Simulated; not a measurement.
InO, multiplicity 2 (lowest of 2S+1 = 2, 4 at CCSD(T)/def2-TZVPP on PBE0 minima; our sources give no spin for the ground state, which may be another), most abundant isotopes (15.9949 and 114.9039 u). Constants from fifth-degree fits in 1/R to seven points on the lowest solution found; no spin–orbit coupling, no relativity up to Kr; ω_e x_e and α_e move by some per cent with the fit.

Correlated levels freeze the inner cores; with def2 sets outer-core shells near the valence are correlated too. CBS(a, b) extrapolates the correlation energy as X⁻³ and adds the Hartree–Fock energy of set b.

Run with Gaussian orbitals. Each number belongs to the level named beside it. In def2 rows elements past Kr take small-core potentials, without spin–orbit coupling.

```json
[
 {"level": "PBE/def2-TZVPP", "r_e (Å)": "1.9209", "ω_e (cm⁻¹)": "609.5", "ω_e x_e (cm⁻¹)": "4.58", "α_e (cm⁻¹)": "0.00293"},
 {"level": "CCSD(T)/CBS(def2-TZVPP, def2-QZVPP)", "r_e (Å)": "1.9169", "ω_e (cm⁻¹)": "613.0", "ω_e x_e (cm⁻¹)": "4.38", "α_e (cm⁻¹)": "0.00290"}
]
```

Q: Derive the rotational constants, the centrifugal constant, the fundamental, the zero-point energy and the force constant.

A: 
μ = 14.04045 u.
- PBE/def2-TZVPP: B_e = 16.8576/(μ r_e²) = 0.32540 cm⁻¹; B₀ = B_e − α_e/2 = 0.32393 cm⁻¹; D = 4B_e³/ω_e² = 3.71e-07 cm⁻¹; fundamental ω_e − 2ω_e x_e = 600 cm⁻¹; zero-point energy ω_e/2 − ω_e x_e/4 = 304 cm⁻¹; k = μ(2πcω_e)² = 307 N/m
- CCSD(T)/CBS(def2-TZVPP, def2-QZVPP): B_e = 16.8576/(μ r_e²) = 0.32673 cm⁻¹; B₀ = B_e − α_e/2 = 0.32528 cm⁻¹; D = 4B_e³/ω_e² = 3.71e-07 cm⁻¹; fundamental ω_e − 2ω_e x_e = 604 cm⁻¹; zero-point energy ω_e/2 − ω_e x_e/4 = 305 cm⁻¹; k = μ(2πcω_e)² = 311 N/m

Doubts at one or more of the structures used: T1 above 0.05 (CCSD(T)/CBS(def2-TZVPP, def2-QZVPP)).
